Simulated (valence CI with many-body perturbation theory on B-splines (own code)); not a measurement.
## Rf C: E2, M1, M2 decay

Computed by configuration interaction combined with many-body perturbation theory (CI+MBPT): three valence electrons over a frozen Dirac-Fock core [He], radial functions for each j: 11 s, 11 p, 9 d, 7 f, 5 g, 2 h, 1 i, with the one-electron correlation potential Σ1 (screened to all orders), the two-electron term Σ2, the three-electron term Σ3, Breit, model QED; selected single and double excitations, second order for the rest (own B-spline code, finite nucleus).

No measured spectrum was set against this ion. As an estimate, large intervals hold to a few tenths of a per cent, small ones and those within an open d or f shell to about a per cent.

Lines 1 to 35 of 35 in falling wavelength, among levels below 35046 eV, chosen from the decays that carry over 1 % of a level's rate. Wavelengths and rates use the calculated energies. Electric multipoles are in the length gauge, E1 and E2 with the static RPA response of the core. S is in atomic units (e²a₀⁴ for E2 and M2, e²a₀⁶ for E3), for M1 in squared Bohr magnetons. Weak lines are less certain than strong ones. Lines between different terms over intervals too small for the method are left out, as are lines whose strength nearly cancels. The highest levels of a list are the least certain.

Levels are named by their leading jj configuration (3d3/2^4 stands for four electrons in 3d with j = 3/2), which in mixed levels can hold well under half, so a name can repeat and another be missing. Letters in brackets count levels of one name in rising energy.

| λ vac (Å) | Upper | Lower | Type | A (s⁻¹) | S (a.u.) |
| --- | --- | --- | --- | --- | --- |
| 1.660 | (2s 2p1/2 2p3/2) J=3/2 [a] | (2s 2p1/2^2) J=1/2 | M1 | 2.01e+12 | 1.36e+00 |
| 1.651 | (2s 2p1/2 2p3/2) J=5/2 | (2s 2p1/2^2) J=1/2 | E2 | 5.73e+10 | 3.77e-06 |
| 1.629 | (2s 2p3/2^2) J=5/2 | (2s 2p1/2 2p3/2) J=5/2 | M1 | 1.67e+12 | 1.61e+00 |
| 1.626 | (2s^2 2p3/2) J=3/2 | (2s^2 2p1/2) J=1/2 | M1 | 1.76e+12 | 1.12e+00 |
| 1.626 | (2s^2 2p3/2) J=3/2 | (2s^2 2p1/2) J=1/2 | E2 | 7.49e+10 | 3.04e-06 |
| 1.621 | (2s 2p3/2^2) J=5/2 | (2s 2p1/2 2p3/2) J=3/2 [a] | M1 | 1.28e+12 | 1.21e+00 |
| 1.548 | (2s 2p1/2 2p3/2) J=5/2 | (2s^2 2p1/2) J=1/2 | M2 | 1.30e+10 | 6.17e-07 |
| 0.7092 | (2s 2p1/2 3p1/2) J=1/2 [a] | (2s 2p1/2 2p3/2) J=3/2 [a] | E2 | 1.64e+13 | 5.26e-06 |
| 0.7073 | (2s^2 3p1/2) J=1/2 | (2s^2 2p3/2) J=3/2 | E2 | 2.11e+13 | 6.67e-06 |
| 0.7073 | (2s^2 3p1/2) J=1/2 | (2s^2 2p3/2) J=3/2 | M1 | 2.40e+12 | 6.30e-02 |
| 0.7072 | (2s 2p3/2 3p1/2) J=3/2 [a] | (2s 2p3/2^2) J=5/2 | E2 | 1.00e+13 | 6.35e-06 |
| 0.6317 | (2s 2p1/2 3p3/2) J=5/2 | (2s 2p1/2 2p3/2) J=3/2 [b] | E2 | 3.15e+12 | 1.70e-06 |
| 0.6275 | (2s 2p1/2 3p3/2) J=5/2 | (2s 2p1/2 2p3/2) J=5/2 | E2 | 6.83e+12 | 3.56e-06 |
| 0.6274 | (2s 2p1/2 3p3/2) J=3/2 [a] | (2s 2p1/2 2p3/2) J=3/2 [a] | E2 | 8.95e+12 | 3.11e-06 |
| 0.6267 | (2s^2 3p3/2) J=3/2 | (2s^2 2p3/2) J=3/2 | E2 | 1.23e+13 | 4.25e-06 |
| 0.6263 | (2s 2p1/2 3p3/2) J=5/2 | (2s 2p1/2 2p3/2) J=3/2 [a] | E2 | 1.31e+12 | 6.77e-07 |
| 0.4629 | (2s 2p1/2 4p3/2) J=5/2 | (2s 2p1/2 2p3/2) J=5/2 | E2 | 2.80e+12 | 3.19e-07 |
| 0.4624 | (2s^2 4p3/2) J=3/2 | (2s^2 2p3/2) J=3/2 | E2 | 5.07e+12 | 3.83e-07 |
| 0.4562 | (2s^2 4f7/2) J=7/2 | (2s^2 2p3/2) J=3/2 | E2 | 5.63e+13 | 7.94e-06 |
| 0.4553 | (2s 2p1/2 3p3/2) J=3/2 [a] | (2s 2p1/2^2) J=1/2 | E2 | 5.92e+12 | 4.14e-07 |
| 0.4547 | (2s 2p1/2 3p3/2) J=5/2 | (2s 2p1/2^2) J=1/2 | E2 | 1.21e+13 | 1.26e-06 |
| 0.4524 | (2s^2 3p3/2) J=3/2 | (2s^2 2p1/2) J=1/2 | E2 | 1.58e+13 | 1.07e-06 |
| 0.4524 | (2s^2 3p3/2) J=3/2 | (2s^2 2p1/2) J=1/2 | M1 | 1.41e+12 | 1.94e-02 |
| 0.4460 | (2s 2p1/2 3d3/2) J=3/2 [a] | (2s^2 2p1/2) J=1/2 | E2 | 2.96e+13 | 1.87e-06 |
| 0.4454 | (2s 2p1/2 3d3/2) J=5/2 | (2s^2 2p1/2) J=1/2 | E2 | 8.94e+13 | 8.40e-06 |
| 0.4451 | (2p1/2^2 3d3/2) J=3/2 | (2s 2p1/2^2) J=1/2 | E2 | 1.19e+14 | 7.40e-06 |
| 0.4372 | (2s 2p1/2 3d5/2) J=5/2 [b] | (2s^2 2p1/2) J=1/2 | E2 | 1.23e+14 | 1.05e-05 |
| 0.4371 | (2p1/2^2 3d5/2) J=5/2 | (2s 2p1/2^2) J=1/2 | E2 | 1.19e+14 | 1.02e-05 |
| 0.4370 | (2s 2p1/2 3d5/2) J=3/2 | (2s^2 2p1/2) J=1/2 | E2 | 1.39e+14 | 7.91e-06 |
| 0.3615 | (2s 2p1/2 4p3/2) J=5/2 | (2s 2p1/2^2) J=1/2 | E2 | 5.92e+12 | 1.96e-07 |
| 0.3600 | (2s^2 4p3/2) J=3/2 | (2s^2 2p1/2) J=1/2 | E2 | 7.33e+12 | 1.58e-07 |
| 0.3592 | (2s 2p1/2 4f5/2) J=5/2 | (2s 2p1/2^2) J=1/2 | E2 | 2.21e+13 | 7.08e-07 |
| 0.3573 | (2s^2 4f5/2) J=5/2 | (2s^2 2p1/2) J=1/2 | E2 | 4.07e+13 | 1.27e-06 |
| 0.3561 | (2s 2p1/2 4d3/2) J=5/2 | (2s^2 2p1/2) J=1/2 | E2 | 2.08e+13 | 6.37e-07 |
| 0.3538 | (2s 2p1/2 4d5/2) J=3/2 | (2s^2 2p1/2) J=1/2 | E2 | 3.97e+13 | 7.87e-07 |

Run time: the calculation behind this took 94 s of wall time on one thread of Intel Xeon Platinum 8488C (Sapphire Rapids). The host was shared with other jobs.
